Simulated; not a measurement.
Cost and result for the atomization energy of C$_{3}$H$_{9}$Ga, SMILES `C[CH](C)[GaH2]` (13 atoms, 12 bonds).

```xyz
13

C     0.782    1.221    0.252
C    -0.242    0.201   -0.234
C     0.395   -0.856   -1.130
Ga   -1.312   -0.584    1.244
H     1.561    0.749    0.859
H     1.287    1.708   -0.590
H     0.326    2.005    0.863
H    -0.996    0.738   -0.830
H     0.895   -0.397   -1.991
H    -0.339   -1.569   -1.514
H     1.155   -1.432   -0.592
H    -1.544    0.224    2.579
H    -1.969   -2.008    1.085
```

Total charge 0; spin multiplicity 1. Correlated methods include outer-core shells of Ga, which these sets cover unevenly. Scalar relativity is left out up to krypton. All single points use the PBE0-D4/def2-TZVP geometry. Program: an electronic-structure code. All runs use 4 threads of an Arm Neoverse V2 on a shared host. Times are those of one run each, without the atoms' runs, and a repeat can differ threefold. Electronic energies, without spin–orbit coupling; frozen cores. CCSD(T)/CBS adds CCSD(T) − MP2 in def2-TZVPP to the MP2 limit, and its time is that of the two runs behind it. T1 = 0.011. With those shells the extrapolation isn't a true limit. HSE06 is the plane-wave form, built on full-range PBE exchange.

CCSD(T)/CBS is a level of theory with its own doubt, some kJ/mol a heavy atom from the limit and from the frozen cores, so smaller differences don't rank the functionals.

```tsv
level	functions	wall time
LDA (SPW92)/def2-TZVPP	267	1.2 s
PBE0-D4/def2-TZVPP	267	3 s
HSE06-D4/def2-TZVPP	267	3.3 s
CAM-B3LYP-D4/def2-TZVPP	267	3.6 s
r2SCAN-D4/def2-TZVPP (with forces)	267	5 s
B2PLYP/def2-TZVPP	267	5.5 s
PBE-QIDH/def2-TZVPP	267	5.5 s
CCSD(T)/def2-SVP	119	7.5 s
ωB97X-V/def2-TZVPP	267	8 s
B97M-V/def2-TZVPP	267	9 s
MP2/def2-QZVPP	530	23 s
CCSD(T)/def2-TZVPP	267	3.2 min
CCSD(T)/CBS(def2)	–	3.6 min
```

(1) What atomization energy does each give, and how far from CCSD(T)/CBS? (Best estimate.)

Results:

(1) Computed: 
```tsv
level	atomization (kcal/mol)	difference from CCSD(T)/CBS	per bond
LDA (SPW92)/def2-TZVPP	1220.9	133.8	11.1
PBE0-D4/def2-TZVPP	1087.3	0.2	0.0
HSE06-D4/def2-TZVPP	1087.8	0.7	0.1
CAM-B3LYP-D4/def2-TZVPP	1089.3	2.2	0.2
r2SCAN-D4/def2-TZVPP (with forces)	1087.3	0.2	0.0
B2PLYP/def2-TZVPP	1073.4	-13.7	-1.1
PBE-QIDH/def2-TZVPP	1083.8	-3.3	-0.3
CCSD(T)/def2-SVP	1044.2	-42.9	-3.6
ωB97X-V/def2-TZVPP	1087.7	0.6	0.0
B97M-V/def2-TZVPP	1089.1	2.0	0.2
MP2/def2-QZVPP	1082.7	-4.4	-0.4
CCSD(T)/def2-TZVPP	1067.1	-20.0	-1.7
CCSD(T)/CBS(def2)	1087.1	0.0	0.0
```

From PBE to PBE0 (25 % exact exchange), in def2-TZVPP and without D4, the atomization energy moves by −6.7 kcal/mol: exact exchange takes away binding that semilocal exchange gives to molecules. The D4 term adds +9.5 kcal/mol with B3LYP and +5.0 kcal/mol with PBE0; it sums over pairs of atoms, weighted by their polarisabilities, and B3LYP, whose exchange is more repulsive, gets the larger term. At CCSD(T), def2-SVP lies −42.9 kcal/mol from the extrapolated value and def2-TZVPP −20.0 kcal/mol: correlation converges slowly with the basis, and small sets miss more of it in the bonded molecule than in its fragments.

B3LYP here is the variant with VWN-RPA as its local correlation; programs differ in this.
